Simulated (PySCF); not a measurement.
# Computed data sheet: `Cl[Si@@H](CC)[SiH2][SiH2]NC`

Species: C3H14ClNSi3.
Geometry (PBE0-D3(BJ)/def2-SVP, Å), atoms numbered from 1 in this order:
```
atom  x, y, z in Å
C1    -3.086   -1.113    0.193
C2    -2.396   -1.235   -1.163
Si3   -1.690    0.395   -1.782
Cl4   -0.606    0.029   -3.530
Si5   -0.124    1.278   -0.282
Si6    1.460   -0.407    0.105
N7     2.569    0.125    1.324
C8     3.780   -0.573    1.688
H9    -3.912   -0.383    0.170
H10   -3.511   -2.076    0.517
H11   -2.384   -0.787    0.977
H12   -1.564   -1.958   -1.116
H13   -3.091   -1.614   -1.932
H14   -2.787    1.351   -2.127
H15    0.514    2.496   -0.871
H16   -0.783    1.668    1.009
H17    0.697   -1.669    0.427
H18    2.223   -0.698   -1.148
H19    2.202    0.717    2.060
H20    4.201   -1.076    0.802
H21    3.638   -1.350    2.465
H22    4.551    0.127    2.052
```

Among its groups: Si–H bond and C–Si bond.

PBE0-D3(BJ)/def2-SVP geometry optimisation, gas phase (PySCF):

- Point group: C1
- Rotational constants A, B, C: 1.309, 0.470, 0.408 GHz

From wB97X-D/def2-SVPD ground state, ΔSCF and vertical TDDFT (core frozen in the response) (PySCF):

- Dipole moment: 2.83 D
- HOMO energy: -8.69 eV
- LUMO energy: 1.37 eV
- HOMO–LUMO gap: 10.06 eV
- Lowest singlet excitation: 5.72 eV (217 nm, f = 0.001)
- Strongest line among the 10 lowest singlet transitions: S4 at 6.64 eV (187 nm, f = 0.055)
- Lowest triplet excitation (Tamm–Dancoff): 5.42 eV
- Static isotropic polarisability: 145.3 au
- Vertical ionisation energy: 8.78 eV
- Electronic spatial extent ⟨r²⟩ about the centre of nuclear charge: 2909 bohr²

**KT3/pcSseg-1 ground state and GIAO shieldings, non-relativistic (PySCF)**

* 13C chemical shifts (computed TMS as zero) by class: 36.3 (C8), 15.5 (C2), 10.1 (C1) ppm
* 1H chemical shifts (computed TMS as zero) by class: 5.28 (H14), 5.09 (H17), 4.85 (H18), 3.29 (H15), 3.27 (H16), 2.78 (H20/H21/H22), 1.28 (H13), 0.96 (H12), 0.96 (H9/H10/H11), -0.60 (H19) ppm
* Isotropic shieldings of nuclei other than C and H, by class: 247 (N7), 354 (Si3), 413 (Si6), 476 (Si5), 966 (Cl4) ppm

Monoisotopic mass from the formula: 183.0123 u.

In atomic units the dipole is 1.11 e·bohr (1 au = 2.5417 D). No computed singlet falls in the visible range (750 to 380 nm, 1.65 to 3.26 eV); S1 lies 2.46 eV above its blue end. In wavenumbers S1 is 46100 cm⁻¹ (1 eV = 8065.54 cm⁻¹). With B = h/(8π²I), that is 505.379 GHz u Å² over I, the principal moments of inertia are 386.2, 1074.8 and 1237.5 u Å² (most abundant isotopes); the inertial defect Ic − Ia − Ib is -223.5 u Å² (zero for a rigid planar frame, negative otherwise). The rotational constants make it an asymmetric top with κ = (2B − A − C)/(A − C) = -0.86, nearer the prolate limit (−1). The vertical singlet–triplet gap S1 − T1 is 0.30 eV (TDDFT singlet less Tamm–Dancoff triplet; S1: HOMO→LUMO+1, weight 0.42, beside HOMO→LUMO, weight 0.39; T1: HOMO→LUMO, weight 0.44, beside HOMO→LUMO+1, weight 0.33).

 NMR classes are plain means over equivalent atoms (diastereotopic ones count apart unless rotation or inversion swaps them), as if these changed places fast; in this geometry the members of some classes differ.

One conformer stands for the species.

Wall times with 22 atoms in the input: KT3/pcSseg-1 NMR shielding, 2.1 min; PBE0-D3(BJ)/def2-SVP geometry optimisation, 4.6 min; TDDFT wB97X-D/def2-SVPD, 7.6 min. They ran on one thread (processor not recorded). This isn't a like-for-like benchmark.
